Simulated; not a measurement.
Input:

Input:
```yaml
crystal:
  periodic: [false, false, false]
  atoms:
    - {symbol: In, position_ang: [-0.19007984, -0.14582765, -0.22191825]}
    - {symbol: O, position_ang: [0.97854845, 0.70336999, 1.21411251]}
    - {symbol: H, position_ang: [1.48552435, 1.51859505, 1.16109393]}
basis:
  gaussian:
    orbitals: def2-TZVP
hamiltonian:
  xc: {name: PBE}
relax: {f_tol: 0.003, max_steps: 100}
```

**Question.** Predict the final energy.

**Answer.** -265.95996 Eh (PBE/def2-TZVP). The basis has 87 functions.
